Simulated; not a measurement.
Q: U, 92 electrons, occupied as [Rn] 5f3 6d1 7s1 7p1 (not the ground configuration). Method: Dirac Kohn-Sham, PBE, spin-unpolarised, spherical densities, finite nucleus; open shells fill j = l - 1/2 first; Fermi nuclear charge, rms radius 5.8571 fm; computed with a radial shooting solver on a logarithmic mesh with Libxc functionals. Some entries of the table are withheld. Estimate them.

orbital  occ.  eigenvalue (Ry)  <1/r> (bohr^-1)  <r^2> (bohr^2)
1s1/2       2        -8499.820            122.4       0.0002621
2s1/2       2        -1587.603            30.96        0.003861
2p1/2       2        -1532.541            30.95        0.002657
2p3/2       4        -1251.285            22.79        0.003822
3s1/2       2        -400.7848            11.27         0.02497
3p1/2       2        -375.3723              (1)         0.02241
3p3/2       4        -310.5748              (2)         0.02853
3d3/2       4              (3)            8.934         0.02141
3d5/2       6              (4)            8.498         0.02304
4s1/2       2        -102.1275            4.831             (5)
4p1/2       2        -90.60433            4.724          0.1155
4p3/2       4        -73.71320            3.983          0.1430
4d3/2       4        -55.19390            3.802          0.1425
4d5/2       6        -52.08599            3.650          0.1513
4f5/2       6        -27.75486            3.382          0.1453
4f7/2       8        -26.94535            3.325          0.1496
5s1/2       2        -22.69433            2.141          0.4993
5p1/2       2        -18.21329            2.030             (6)
5p3/2       4        -14.22386            1.756             (7)
5d3/2       4         -7.63212            1.533          0.8568
5d5/2       6         -7.04057            1.476          0.9134
6s1/2       2         -3.54410           0.9016           2.437
6p1/2       2         -2.25255           0.7970           3.070
6p3/2       4         -1.60351           0.6819           4.032
7s1/2       1         -0.35009           0.3119           18.33
5f5/2       3         -0.32144           0.9183           2.762
5f7/2       0         -0.26083           0.8901           3.003
6d3/2       1         -0.24237           0.4203           11.41
6d5/2       0         -0.20458           0.3937           13.05
7p1/2       1         -0.15033              (8)           31.81
7p3/2       0         -0.10547              (9)           43.18

A: 
(1) 3p1/2 <1/r> (bohr^-1): 11.19
(2) 3p3/2 <1/r> (bohr^-1): 9.030
(3) 3d3/2 eigenvalue (Ry): -269.7064
(4) 3d5/2 eigenvalue (Ry): -256.5545
(5) 4s1/2 <r^2> (bohr^2): 0.1158
(6) 5p1/2 <r^2> (bohr^2): 0.5426
(7) 5p3/2 <r^2> (bohr^2): 0.6727
(8) 7p1/2 <1/r> (bohr^-1): 0.2359
(9) 7p3/2 <1/r> (bohr^-1): 0.2013

Cost: the run behind this took 0.3 s of wall time on one thread (processor not recorded).
